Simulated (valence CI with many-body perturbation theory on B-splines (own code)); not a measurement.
**Valence orbitals of Es⁴⁹⁺**

Calculated by valence CI with perturbative core correlation (CI+MBPT): four valence electrons over a frozen Dirac-Fock core [Kr] 4d10, a basis of 7 s, 7 p, 7 d, 7 f, 4 g, 2 h functions for each j, with the one-electron correlation potential Σ1, the two-electron term Σ2, the three-electron term Σ3, Breit, model QED; selected CI, second order for the rest, scaled by the run's own slope (own B-spline code, finite nucleus).

No measured spectrum was set against this ion. As an estimate, large intervals hold to a few tenths of a per cent, small ones and those within an open d or f shell to about a per cent. The list stops below the first excitations out of the core.

These are the spectroscopic orbitals of the CI (the correlating ones are not listed), shaped by the core and the other valence electrons. h is the expectation value of the core's Dirac-Fock operator, without the valence repulsion; Σ1 is computed up to l = 3 at one energy for each symmetry, that of its lowest orbital but kept below the first core excitation, so for empty shells it is not the orbital's own correlation shift; Breit and QED include the response of the core.

| Orbital | h (hartree) | Σ1 (cm⁻¹) | Breit (cm⁻¹) | QED (cm⁻¹) | ⟨r⟩ (bohr) |
| --- | --- | --- | --- | --- | --- |
| 5s1/2 | -84.81 | -21910 | 16587 | 12520 | 0.4860 |
| 6s1/2 | -54.321 | -7622 | 8160 | 6274 | 0.7600 |
| 7s1/2 | -37.857 | -3831 | 4661 | 3668 | 1.091 |
| 5p1/2 | -81.547 | -21309 | 24959 | 1777 | 0.4905 |
| 6p1/2 | -52.603 | -7820 | 12929 | 939 | 0.7671 |
| 7p1/2 | -36.832 | -3967 | 7355 | 553 | 1.104 |
| 5p3/2 | -75.327 | -15566 | 11934 | 2211 | 0.5341 |
| 6p3/2 | -49.378 | -6431 | 6416 | 1203 | 0.8189 |
| 7p3/2 | -34.934 | -3408 | 4366 | 719 | 1.166 |
| 5d3/2 | -70.4 | -16494 | 9850 | -554 | 0.5366 |
| 6d3/2 | -46.719 | -6971 | 5474 | -293 | 0.8311 |
| 7d3/2 | -33.336 | -3740 | 3306 | -173 | 1.188 |
| 5d5/2 | -69.178 | -15340 | 6487 | -44.8 | 0.5474 |
| 6d5/2 | -46.067 | -6551 | 3564 | -13.4 | 0.8438 |
| 7d5/2 | -32.944 | -3526 | 2196 | -4.3 | 1.203 |
| 4f5/2 | -105.95 | -33329 | 8157 | -1965 | 0.2693 |
| 5f5/2 | -63.537 | -16646 | 3732 | -645 | 0.5350 |
| 4f7/2 | -105.06 | -31920 | 2491 | -1317 | 0.2730 |
| 5f7/2 | -63.176 | -16054 | 1472 | -404 | 0.5389 |
| 5g7/2 | -58.271 |  | 42.9 | -267 | 0.5072 |
| 5g9/2 | -58.163 |  | -789 | -174 | 0.5090 |

Among the shells of the start configuration 4f4, Σ1 is largest in size for 4f5/2, where it is 0.14 % of h.

Lowest root of each symmetry, sizes in configuration state functions:

```tsv
J	Parity	Roots	Reference	Variational	Second order	Change by selected CI (cm⁻¹)	Change by second order (cm⁻¹)
0	even	7	30	7932	17592	-10314	-1
1	even	8	72	18140	46314	-6721	-1
2	even	18	116	27408	44451	-8001	-1
3	even	14	126	28556	81138	-7038	-4
4	even	20	137	28938	94294	-6436	-4
5	even	15	120	27360	83787	-5517	-3
6	even	14	100	26643	71554	-5862	-2
7	even	8	70	21831	17575	-5779	-1
8	even	8	49	16851	23458	-5817	-1
9	even	3	26	11200	49150	-5609	-2
10	even	3	14	7945	25604	-5883	-1
0	odd	2	22	5914	12604	-8518	-3
1	odd	8	61	19176	88734	-8177	-5
2	odd	13	87	28169	106561	-8514	-5
3	odd	13	99	31994	129090	-9249	-9
4	odd	14	98	31990	173978	-6749	-8
5	odd	12	86	31701	185636	-7450	-7
6	odd	8	66	26014	106423	-6925	-6
7	odd	6	44	20781	111960	-7204	-7
8	odd	4	25	14705	58762	-7313	-6
9	odd	1	12	7366	31189	-7444	-6
```

Cost: the run behind this needed 2.5 min (wall time) on one thread of Intel Xeon at 2.3 GHz. The host was shared, so the time is rough.
